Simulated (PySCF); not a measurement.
[PySCF 2.14: GIAO PBE0/pcSseg-1 shieldings; structure optimised with PBE0-D3(BJ)/def2-SVP; one averaged value for each set of equivalent atoms; relativity neglected; single conformer; gas phase]

Scale: ¹H (σref 31.27) and ¹³C (σref 184.41) vs TMS (reference shieldings calculated alike). Carbons bonded to boron are broad in practice. Shifts are as computed. Against solution values, carbons near 30 ppm lie about +2 ppm off and those near 130 ppm about +5 ppm; carbons on S a further +3 ppm. Of 1211 compounds with measured shifts, 218 miss one by over three times the rms of a fit or turn the order of signals round; such compounds aren't used in these exercises.

Problem. Order these molecules by the shift of their most deshielded carbon-bound hydrogen, lowest δ first.
A. FC(F)OBP
B. N#CCC=S
C. CSCc1ccco1
D. COBF

Solution. D (3.81 ppm, hydrogen on a methyl carbon bonded to O), A (6.24 ppm, hydrogen on an sp3 CH bonded to 2 F and O), C (7.28 ppm, hydrogen on an aromatic CH next to the ring oxygen), B (10.79 ppm, hydrogen on a thiocarbonyl carbon).

Problem. Order these molecules by the shift of their most shielded carbon-bound hydrogen, lowest δ first.
A. COBF
B. FC(F)OBP
C. CSCc1ccco1

Solution. C (2.19 ppm, hydrogen on a methyl carbon bonded to S), A (3.81 ppm, hydrogen on a methyl carbon bonded to O), B (6.24 ppm, hydrogen on an sp3 CH bonded to 2 F and O).

Problem. How many ¹³C and ¹H signals does each give (equivalence by symmetry and fast rotation, but not about amide C–N or C=N bonds)? `FC(F)OBP`, `CSCc1ccco1`, `COBF`, `N#CCC=S`

Solution. FC(F)OBP: 1 C, 3 H; CSCc1ccco1: 6 C, 5 H; COBF: 1 C, 2 H; N#CCC=S: 3 C, 2 H.

Timing: 4 timed runs behind this (PBE0/pcSseg-1 NMR shielding; inputs of 8 to 16 atoms) needed 4.6 to 23 s of wall time each, on one thread (processor not recorded).
